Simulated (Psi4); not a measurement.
Cl3In, charge +1, doublet, at a GFN2-xTB geometry (such geometries of metal compounds can be far from the true shape) (a state made from the parent by changing its charge; the spin is typed, not shown lowest) (all electrons, no relativity). Base run: B3LYP/STO-3G run with Psi4.

Geometry (Å):
```xyz
4

In     0.0000     0.0000     0.0000
Cl     2.2917    -0.2082    -0.4493
Cl    -0.9222    -1.0327     1.8920
Cl    -1.3694     1.2409    -1.4428
```
Charge +1, spin multiplicity 2.
Orbitals are unrestricted.
All else is at Psi4's defaults, with exact integrals.
Base energy -7050.27994 Eh.

Variants of this job, named by their change:

```json
[
 {"change": "base", "ΔE vs base (eV)": "0.00", "<S^2>": "0.751", "SCF cycles": "10"},
 {"change": "charge = 2; multiplicity = 3", "ΔE vs base (eV)": "15.46", "<S^2>": "2.009", "SCF cycles": "25"},
 {"change": "charge = 2; multiplicity = 1", "ΔE vs base (eV)": "16.75", "<S^2>": "0.000", "SCF cycles": "18"},
 {"change": "charge = 1; multiplicity = 6", "ΔE vs base (eV)": "11.56", "<S^2>": "8.751", "SCF cycles": "22"},
 {"change": "charge = 1; multiplicity = 4", "ΔE vs base (eV)": "___", "<S^2>": "___", "SCF cycles": "34"},
 {"change": "charge = 3; multiplicity = 2", "ΔE vs base (eV)": "___", "<S^2>": "___", "SCF cycles": "15"},
 {"change": "charge = 0; multiplicity = 1", "ΔE vs base (eV)": "-9.46", "<S^2>": "0.000", "SCF cycles": "6"}
]
```

Task: Fill in the missing entries.

Result: 
- charge = 1; multiplicity = 4, ΔE vs base (eV): 5.12
- charge = 1; multiplicity = 4, <S^2>: 3.754
- charge = 3; multiplicity = 2, ΔE vs base (eV): 37.09
- charge = 3; multiplicity = 2, <S^2>: 1.752

Open shells are given as the SCF converged; they aren't shown to be the lowest states, and a large step between rows can be another state.

All states are at the same geometry, so the differences are vertical. Another spin state of an ion may lie lower. Anions depend strongly on diffuse functions, and one that lies above the neutral species isn't bound at this level. A row whose <S^2> is well above S(S+1) is a mixture of spin states.
